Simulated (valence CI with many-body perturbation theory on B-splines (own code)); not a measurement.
**Fr⁶⁺: electric-dipole lines**

Level of theory: valence CI with perturbative core correlation (CI+MBPT): three valence electrons over a frozen Dirac-Fock core [Xe] 4f14 5d10, radial functions for each j: 11 s, 11 p, 10 d, 8 f, 5 g, 2 h, with the one-electron correlation potential Σ1 (screened to all orders), the two-electron term Σ2, the three-electron term Σ3, Breit, model QED; selected single and double excitations, second order for the rest, scaled by the run's own slope (own B-spline code, finite nucleus).

Against measured spectra of neutral and singly charged lanthanides and actinides this method errs by a few hundred cm⁻¹ within a configuration and by up to about 5,000 between configurations. No measured spectrum was set against this ion. As an estimate, levels hold to about 250 cm⁻¹ or 0.2 % of their energy and the worst to 1 %, as in measured heavy ions of charge 2 to 7; those with d or f electrons hold less well. The list stops below the first excitations out of the core.

Lines 1 to 50 of 114 in falling wavelength, among levels below 332120 cm⁻¹, chosen from the strongest by gf and those to the six lowest levels. Wavelengths and rates use the calculated energies, so an error of 500 cm⁻¹ moves a line at 2327 nm by 12 % and its rate by three times that or more. Electric multipoles are in the length gauge, E1 and E2 with the static RPA response of the core. Weak lines are less certain than strong ones. Lines between different terms over intervals too small for the method are left out, as are lines whose strength nearly cancels. The highest levels of a list are the least certain.

Levels are named by their leading jj configuration (3d3/2^4 stands for four electrons in 3d with j = 3/2), which in mixed levels can hold well under half, so a name can repeat and another be missing. Letters in brackets count levels of one name in rising energy.

```tsv
λ vac (nm)	Upper	Lower	A (s⁻¹)	log gf	Branch %
2327	(5f5/2 6s 6p1/2) J=3/2	(6s^2 7p1/2) J=1/2	1.49e+03	-3.32	0.0
1989	(6s^2 7p3/2) J=3/2	(5f5/2 6s 6p1/2) J=5/2 [b]	4.76e+03	-2.95	0.0
1534	(6s 6p1/2 6d3/2) J=5/2	(5f7/2 6s 6p1/2) J=7/2 [b]	2.10e+04	-2.35	0.0
1466	(6s 6p1/2 6d3/2) J=5/2	(5f5/2 6s 6p1/2) J=5/2 [b]	2.17e+04	-2.38	0.0
998.4	(5f7/2 6s 6p1/2) J=5/2	(6p1/2^2 6p3/2) J=3/2	1.79e+04	-2.79	0.0
959.7	(6s 6p1/2 6d3/2) J=3/2	(5f5/2 6s 6p1/2) J=3/2	6.86e+04	-2.42	0.0
908.8	(5f5/2 6s 6p1/2) J=3/2	(6p1/2^2 6p3/2) J=3/2	2.38e+03	-3.93	0.0
876.6	(6s 6p1/2 6d3/2) J=3/2	(5f7/2 6s 6p1/2) J=5/2	5.25e+03	-3.62	0.0
864.0	(6s 6p3/2^2) J=5/2	(5f7/2 6s^2) J=7/2	8.47e+05	-1.25	2.0
733.8	(6s 6p3/2^2) J=5/2	(5f5/2 6s^2) J=5/2	7.48e+04	-2.44	0.2
701.3	(6s^2 7p3/2) J=3/2	(5f5/2 6s 6p1/2) J=3/2	2.95e+04	-3.06	0.0
655.8	(6s^2 7p3/2) J=3/2	(5f7/2 6s 6p1/2) J=5/2	9.61e+04	-2.61	0.0
623.0	(6s 6p1/2 6d3/2) J=5/2	(5f5/2 6s 6p1/2) J=3/2	3.33e+04	-2.93	0.0
586.9	(6s 6p1/2 6d3/2) J=5/2	(5f7/2 6s 6p1/2) J=5/2	5.76e+05	-1.75	0.1
516.2	(5f5/2 6s^2) J=5/2	(6s 6p1/2 6p3/2) J=3/2 [b]	1.32e+06	-1.50	56.8
511.2	(6s 6p1/2 6d3/2) J=5/2	(5f5/2 6s 6p1/2) J=7/2	5.59e+06	-0.88	0.5
494.2	(5f5/2 6s 6p1/2) J=5/2 [b]	(6p1/2^2 6p3/2) J=3/2	2.28e+06	-1.30	0.4
435.2	(6s 6p1/2 6d3/2) J=3/2	(5f5/2 6s 6p1/2) J=5/2 [a]	2.30e+07	-0.58	0.8
428.2	(6s^2 6d3/2) J=3/2	(5f5/2 6s^2) J=5/2	1.78e+07	-0.71	0.1
411.9	(6s 6p1/2 6d3/2) J=5/2	(5f7/2 6s 6p1/2) J=7/2 [a]	1.16e+07	-0.75	1.1
372.9	(6s^2 7p3/2) J=3/2	(5f5/2 6s 6p1/2) J=5/2 [a]	5.43e+04	-3.34	0.0
349.5	(6s 6p1/2 6d3/2) J=5/2	(5f5/2 6s 6p1/2) J=5/2 [a]	1.34e+06	-1.83	0.1
291.6	(5f5/2 6s^2) J=5/2	(6s 6p1/2 6p3/2) J=5/2	2.56e+05	-2.71	11.0
290.3	(6s^2 6d5/2) J=5/2	(5f7/2 6s^2) J=7/2	4.24e+07	-0.49	0.2
275.1	(5f7/2 6s^2) J=7/2	(6s 6p1/2 6p3/2) J=5/2	3.87e+06	-1.45	99.4
274.0	(6s^2 6d5/2) J=5/2	(5f5/2 6s^2) J=5/2	2.11e+06	-1.85	0.0
249.8	(6p1/2^2 6p3/2) J=3/2	(6s^2 7s) J=1/2	6.17e+05	-2.64	0.0
220.1	(5f5/2 6s^2) J=5/2	(6s 6p1/2 6p3/2) J=3/2 [a]	6.72e+05	-2.53	29.0
213.9	(6s^2 7p1/2) J=1/2	(6s^2 7s) J=1/2	5.01e+08	-0.16	15.2
213.1	(6s 6p3/2^2) J=3/2	(5f5/2 6s^2) J=5/2	4.82e+06	-1.88	0.0
177.7	(6p1/2^2 6p3/2) J=3/2	(6s 6p3/2^2) J=3/2	2.29e+06	-2.36	0.0
170.3	(6p1/2^2 6p3/2) J=3/2	(6s 6p3/2^2) J=1/2	3.71e+05	-3.19	0.0
162.7	(6s 6p1/2 6d3/2) J=3/2	(6s^2 7s) J=1/2	3.38e+06	-2.27	0.1
159.3	(6s 6p1/2^2) J=1/2	(6s^2 6p3/2) J=3/2	4.50e+06	-2.47	0.7
158.7	(6s^2 7p1/2) J=1/2	(6s 6p3/2^2) J=3/2	5.57e+07	-1.38	1.7
153.1	(6s^2 7p3/2) J=3/2	(6s^2 7s) J=1/2	1.26e+09	0.25	25.1
152.8	(6s^2 7p1/2) J=1/2	(6s 6p3/2^2) J=1/2	5.84e+07	-1.39	1.8
149.9	(6p1/2^2 6p3/2) J=3/2	(6s^2 6d5/2) J=5/2	1.80e+06	-2.61	0.0
128.7	(6s 6p1/2 6d3/2) J=3/2	(6s 6p3/2^2) J=3/2	1.69e+06	-2.78	0.1
125.2	(6p1/2^2 6p3/2) J=3/2	(6s^2 6d3/2) J=3/2	1.67e+06	-2.80	0.0
124.8	(6s 6p1/2 6d3/2) J=3/2	(6s 6p3/2^2) J=1/2	5.33e+05	-3.30	0.0
122.6	(6s^2 7p3/2) J=3/2	(6s 6p3/2^2) J=3/2	5.71e+06	-2.29	0.1
120.0	(6s 6p1/2 6d3/2) J=5/2	(6s 6p3/2^2) J=3/2	8.12e+05	-2.98	0.1
119.1	(6s^2 7p3/2) J=3/2	(6s 6p3/2^2) J=1/2	1.11e+08	-1.03	2.2
115.5	(6s^2 7p1/2) J=1/2	(6s^2 6d3/2) J=3/2	1.98e+09	-0.10	60.2
113.5	(6s 6p1/2 6d3/2) J=3/2	(6s^2 6d5/2) J=5/2	6.13e+06	-2.32	0.2
111.6	(6p1/2^2 6p3/2) J=3/2	(6s 6p3/2^2) J=5/2	4.53e+06	-2.47	0.1
108.7	(6s^2 7p3/2) J=3/2	(6s^2 6d5/2) J=5/2	1.54e+09	0.04	30.6
106.7	(6s 6p1/2 6d3/2) J=5/2	(6s^2 6d5/2) J=5/2	7.50e+05	-3.12	0.1
100.4	(5f5/2 6s 6p1/2) J=5/2 [a]	(5f7/2 6s^2) J=7/2	5.45e+06	-2.31	5.7
```

Run time: the calculation behind this took 3.6 min of wall time on one thread of Arm Neoverse N1. The host was shared, so the time is rough.
